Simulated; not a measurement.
A nudged elastic band was laid between two geometries of C₂H₂ClIOSi (8 atoms, charge 0, multiplicity 1).

Level of theory: RKS revPBE-D4/def2-SVP.

* movable images: 7
* climbing image: yes
* spring: 5.0 eV/Å²
* optimiser: quadratic models (default)
* start path: through a guess of the saddle point
* force threshold: 0.05 eV/Å
* iteration limit: 51
* end points: relaxed

First end point:

```xyz
8
Properties=species:S:1:pos:R:3
Cl -2.303 -1.208 -0.286
C -0.793 -0.424 -0.102
C -0.132 0.454 -0.923
I -0.691 1.234 -2.793
O 1.076 0.841 -0.374
Si 0.689 -0.210 1.007
H 1.683 -1.321 1.141
H 0.563 0.578 2.274
```

Last end point:

```xyz
8
Properties=species:S:1:pos:R:3
Cl -2.053 -1.534 -0.610
C -0.718 -0.651 0.001
C -0.161 0.446 -0.554
I -0.666 1.612 -2.236
O 0.998 0.813 0.187
Si 0.377 -0.750 1.621
H 1.412 -1.725 1.013
H 0.903 1.733 0.522
```

Q: Which bonds break or form, and what moves?

A: Bonds broken: Si6–H8. Bonds formed: O5–H8.

Q: What energy profile does the band end with?

A: The run converged. The highest image is number 5 of 0 to 8, 53.1 kcal/mol above the first end and 17.4 kcal/mol above the last; the last end lies 35.7 kcal/mol above the first. A vibrational analysis at the climbing image gives one clearly imaginary mode, 1315i cm⁻¹: a first-order saddle point. The orbitals stay closed-shell, which can raise the energy where a bond breaks towards radicals; this wasn't checked here.

| image | path coordinate (Å) | energy (kcal/mol) | Si6–H8 (Å) | O5–H8 (Å) |
| --- | --- | --- | --- | --- |
| 0 | 0.00 | 0.0 | 1.50 | 2.71 |
| 1 | 0.42 | 0.7 | 1.50 | 2.64 |
| 2 | 0.83 | 4.1 | 1.49 | 2.47 |
| 3 | 1.25 | 14.9 | 1.49 | 2.14 |
| 4 | 1.67 | 36.7 | 1.54 | 1.72 |
| 5 | 2.09 | 53.1 | 1.72 | 1.28 |
| 6 | 2.46 | 43.9 | 2.07 | 1.02 |
| 7 | 2.83 | 37.8 | 2.44 | 0.99 |
| 8 | 3.21 | 35.7 | 2.77 | 0.98 |

Q: What is the geometry of the highest image?

A: 
```xyz
8
Properties=species:S:1:pos:R:3
Cl -2.168 -1.376 -0.482
C -0.663 -0.633 -0.118
C -0.072 0.414 -0.781
I -0.815 1.587 -2.373
O 1.087 0.812 -0.150
Si 0.461 -0.451 1.387
H 1.452 -1.601 1.423
H 0.811 1.192 1.038
```

Q: What are the harmonic wavenumbers there?

A: 1315i, 103, 119, 190, 251, 312, 346, 487, 520, 561, 666, 694, 996, 1096, 1108, 1398, 1534, 2075 cm⁻¹.

Time of the run: 4.9 min on 2 threads of Arm Neoverse N1 (shared host), peak memory 0.17 GiB.
